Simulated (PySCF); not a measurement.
FIn, charge +1, doublet, at a GFN2-xTB geometry (such geometries of metal compounds can be far from the true shape) (a state made from the parent by changing its charge; the spin is typed, not shown lowest) (core potentials on In). Base run: DF-BLYP/def2-TZVPD in PySCF.

Input for PySCF:
```python
from pyscf import gto, scf, dft
import numpy

mol = gto.Mole()
mol.atom = '''
    In   -0.00000000   -0.00000000   -0.35495561
    F     0.00000000    0.00000000    1.93253608
'''
mol.basis = 'def2-tzvpd'
mol.ecp = {'In': 'def2-tzvpd'}
mol.charge = 1
mol.spin = 1
mol.verbose = 4
mol.build()
print('smallest overlap eigenvalue', numpy.linalg.eigvalsh(mol.intor('int1e_ovlp'))[0])

mf = dft.UKS(mol)
mf.xc = 'blyp'
mf = mf.density_fit(auxbasis='def2-universal-jkfit')
mf.kernel()
mf.analyze()
```

Each row names what was changed in the base input (with any setting that the change needs). In the `remove_linear_dep_` rows, `lindep` was set to the same value as `threshold`, as in `scf.addons.remove_linear_dep_(mf, threshold=1e-2, lindep=1e-2)`.

```json
[
 {"change": "base", "ΔE vs base (µEh)": "0.0", "basis functions": "96", "orbitals kept": "96", "SCF cycles": "13", "outcome": "converged"},
 {"change": "remove_linear_dep_ threshold = 1e-6", "ΔE vs base (µEh)": "0.0", "basis functions": "96", "orbitals kept": "96", "SCF cycles": "13", "outcome": "converged"},
 {"change": "remove_linear_dep_ threshold = 1e-3", "ΔE vs base (µEh)": "0.0", "basis functions": "96", "orbitals kept": "96", "SCF cycles": "13", "outcome": "converged"},
 {"change": "remove_linear_dep_ threshold = 1e-2", "ΔE vs base (µEh)": "-", "basis functions": "96", "orbitals kept": "-", "SCF cycles": "50", "outcome": "not converged"},
 {"change": "remove_linear_dep_ threshold = 1e-8", "ΔE vs base (µEh)": "0.0", "basis functions": "96", "orbitals kept": "96", "SCF cycles": "13", "outcome": "converged"},
 {"change": "remove_linear_dep_ threshold = 1e-4", "ΔE vs base (µEh)": "0.0", "basis functions": "96", "orbitals kept": "96", "SCF cycles": "13", "outcome": "converged"},
 {"change": "cart = on", "ΔE vs base (µEh)": "-1878", "basis functions": "112", "orbitals kept": "112", "SCF cycles": "13", "outcome": "converged"},
 {"change": "remove_linear_dep_ threshold = 1e-5", "ΔE vs base (µEh)": "0.0", "basis functions": "96", "orbitals kept": "96", "SCF cycles": "13", "outcome": "converged"}
]
```

Open shells are given as the SCF converged; they aren't shown to be the lowest states, and a large step between rows can be another state.
